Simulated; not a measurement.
The numbers below are computed, except where a source is named.
Ionisation ladder of krypton, from Kr to Kr21+. Each ion is in the ground configuration listed by NIST, and IE = E(next ion) - E(this ion). Level of theory: non-relativistic Kohn-Sham, TPSS, spin-polarised, spherical densities, point nucleus; open shells are filled with parallel spins first; meta-GGA in the generalised Kohn-Sham scheme (a radial shooting solver on a logarithmic mesh with Libxc functionals).

species      configuration  IE, Delta-SCF (eV)  -e(HOMO) (eV)     HOMO  <r> HOMO (bohr)  IE, NIST (eV)       kind  error (eV)
Kr                    [Kr]              14.216          9.415       4p             1.95         14.000       exp.      +0.217
Kr+      [Ar] 3d10 4s2 4p5              24.441         19.190  4p down             1.84         24.360       exp.      +0.082
Kr2+     [Ar] 3d10 4s2 4p4              35.281         29.799  4p down             1.75          35.84       exp.      -0.557
Kr3+     [Ar] 3d10 4s2 4p3              51.182         44.850    4p up             1.66           50.9       exp.      +0.332
Kr4+     [Ar] 3d10 4s2 4p2              64.151         57.599    4p up             1.60           64.7  semi-emp.      -0.539
Kr5+     [Ar] 3d10 4s2 4p1              77.344         70.748    4p up             1.55           78.5  semi-emp.      -1.146
Kr6+         [Ar] 3d10 4s2              107.59         100.56       4s             1.38         109.13     theory        -1.5
Kr7+         [Ar] 3d10 4s1              124.67         117.38    4s up             1.35         125.80       exp.        -1.1
Kr8+             [Ar] 3d10              234.32         216.32       3d            0.540            233  semi-emp.        +1.3
Kr9+              [Ar] 3d9              271.45         252.61  3d down            0.525            268     theory        +3.4
Kr10+             [Ar] 3d8              310.17         290.55  3d down            0.511            308     theory        +2.2
Kr11+             [Ar] 3d7              350.37         330.03  3d down            0.499            350     theory        +0.4
Kr12+             [Ar] 3d6              391.91         370.94  3d down            0.487            391     theory        +0.9
Kr13+             [Ar] 3d5              448.52         425.96    3d up            0.470            446     theory        +2.5
Kr14+             [Ar] 3d4              494.60         471.32    3d up            0.460            492     theory        +2.6
Kr15+             [Ar] 3d3              542.07         518.11    3d up            0.451            540     theory        +2.1
Kr16+             [Ar] 3d2              590.84         566.25    3d up            0.441            591     theory        -0.2
Kr17+             [Ar] 3d1              640.78         615.63    3d up            0.433            640     theory        +0.8
Kr18+                 [Ar]              785.52         762.50       3p            0.469         785.32  semi-emp.        +0.2
Kr19+         [Ne] 3s2 3p5              831.56         808.55  3p down            0.463            832  semi-emp.        0.0
Kr20+         [Ne] 3s2 3p4              877.09         854.49  3p down            0.458            883  semi-emp.        -5.7
Kr21+         [Ne] 3s2 3p3              939.82         915.47    3p up            0.452            945  semi-emp.        -5.2

Reference values: NIST Atomic Spectra Database (exp. = measured, semi-emp. = semi-empirical, theory = theoretical value adopted there). Errors are taken from the NIST values before rounding. The ionisation energy per charge of the ion left behind rises most, in proportion, at Kr8+ ([Ar] 3d10), from 15.584 to 26.036 eV. Against the entries that are not theoretical the mean signed error is -0.2 % and the largest -1.6 %. Open shells are spherical and high-spin; term and fine-structure splittings are not resolved.

Cost: 23 timed runs behind this took 0.08 to 0.16 s of wall time each (median 0.11 s), on one thread (processor not recorded).
